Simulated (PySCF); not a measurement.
**[La(H2CO)2]3+ at several levels of theory**

Computed with PySCF 2.14.0 (density fitting, no spin-orbit coupling) at the geometry relaxed with B3LYP:

```xyz
9
[La(H2CO)2]3+ (singlet)
La    0.0000    0.0000    0.0000
O     0.0000    0.0000    2.3215
C     0.0000    0.0000    3.5743
H     0.6843    0.6757    4.1286
H    -0.6843   -0.6757    4.1286
O     0.0000    0.0000   -2.3215
C     0.0000    0.0000   -3.5743
H     0.6843   -0.6757   -4.1286
H    -0.6843    0.6757   -4.1286
```

```csv
level,basis,state,HOMO (eV),gap (eV),charge on La1 (e),population of f-type functions on La1 (polarisation alone where 4f lies in the core),dipole about the centre of mass (D),largest force component (eV/Å)
B3LYP,"La lcecp-1-SVP with ECP46, O def2-SVP, C def2-SVP, H def2-SVP",singlet,-22.16,4.97,2.23,0.05,0.00,0.00
HF,the same,singlet,-26.14,12.84,2.51,0.04,0.00,1.32
TPSSh,the same,singlet,-21.63,4.42,2.23,0.05,0.00,0.28
revPBE,the same,singlet,-20.93,3.21,2.15,0.05,0.00,0.50
B3LYP,"La lcecp-1-TZVP with ECP46, O def2-TZVP, C def2-TZVP, H def2-TZVP",singlet,-22.17,5.04,2.43,0.08,0.00,0.25
B3LYP,"La x2c-SVPall, O x2c-SVPall, C x2c-SVPall, H x2c-SVPall",singlet,-22.25,5.01,2.19,0.12,0.00,0.53
```

In the lcecp rows the 4f levels are missing from HOMO and gap, and the state counts the valence alone.

Charges are Mulliken's, which hang on the basis. The relaxation used the grid (50, 194), these runs (75, 302) or, all-electron (x2c bases, spin-free X2C Hamiltonian), (99, 590).

Task: What does BP86 with La lcecp-1-SVP with ECP46, O def2-SVP, C def2-SVP, H def2-SVP give here?

Result: state singlet, HOMO (eV) -21.07, gap (eV) 3.35, charge on La1 (e) 2.15, population of f-type functions on La1 (polarisation alone where 4f lies in the core) 0.05, dipole about the centre of mass (D) 0.00, largest force component (eV/Å) 0.53. Time: 6.9 s on 2 threads of Arm Neoverse V1 (shared host), from an already converged density.

In the first row's basis the gap widens with exact exchange: 3.2 to 3.4 eV for revPBE, BP86 (none); 4.4 to 5.0 eV for TPSSh, B3LYP (a fixed share); 12.8 eV for Hartree–Fock (rising or full at long range).

A frequency check found unstable modes (2, the lowest at -34 cm⁻¹), so the relaxed geometry is a saddle point, or these are noise.
